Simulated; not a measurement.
Species: the seaborgium ion Sg8+. Configuration: [Rn] 5f12.

Method: scalar-relativistic Kohn-Sham, LDA (Slater exchange, Perdew-Zunger correlation), spin-unpolarised, spherical densities, point nucleus; computed with a radial shooting solver on a logarithmic mesh with Libxc functionals.

Energy parts (Ry):
| part | energy |
|---|---|
| total | -80997.5892 |
| kinetic | 103689.5683 |
| electron-nucleus | -211982.1620 |
| Hartree | 28478.1428 |
| exchange-correlation | -1183.1383 |

Orbitals (lengths in bohr, moments of r in powers of bohr; r(max) is where P^2 peaks; r(90%) holds 90 % of the orbital's charge):
orbital  occ.  eigenvalue (Ry)  <1/r>    r(max)      <r^2>  r(90%)
1s          2        -12239.91  165.6  0.006031  0.0001688  0.0204
2s          2        -2433.437  39.00   0.03798   0.002476  0.0716
2p          6        -1889.899  29.08   0.03434   0.002456  0.0734
3s          2        -647.7744  14.04    0.1091    0.01601   0.174
3p          6        -501.7185  11.34    0.1162    0.01855   0.189
3d         10        -404.2288  10.31   0.09577    0.01570   0.179
4s          2        -185.0385  6.146    0.2418    0.07197   0.361
4p          6        -137.7439  5.112    0.2668    0.08883   0.403
4d         10        -100.6161  4.595    0.2693    0.09575   0.425
4f         14        -64.54881  4.251    0.2281    0.08816   0.421
5s          2        -51.53935  2.889    0.4857     0.2835   0.708
5p          6        -36.00675  2.400    0.5509     0.3742   0.818
5d         10        -22.79954  2.040    0.6087     0.4881   0.948
6s          2        -14.82627  1.299    0.9796      1.203    1.46
6p          6        -10.65992  1.040     1.171      1.756    1.77
5f         12        -10.57685  1.589    0.6938     0.7753    1.24

The highest occupied level is 5f at -143.91 eV. For comparison, the ionisation energy in NIST's Atomic Spectra Database is 152 eV (theoretical). In exact Kohn-Sham theory the highest level is minus the ionisation energy, but local and semilocal functionals leave it too shallow, through self-interaction and a potential that decays too fast; potentials with the right tail come closer. The density falls to 0.001 e/bohr^3 at r = 2.63 bohr.

Beside tabulated values, note that spin-unpolarised runs miss the spin-polarisation part of the exchange energy of open shells, and scalar-relativistic runs lack spin-orbit coupling.

The run behind this took 0.19 s (wall time) on one thread (processor not recorded).
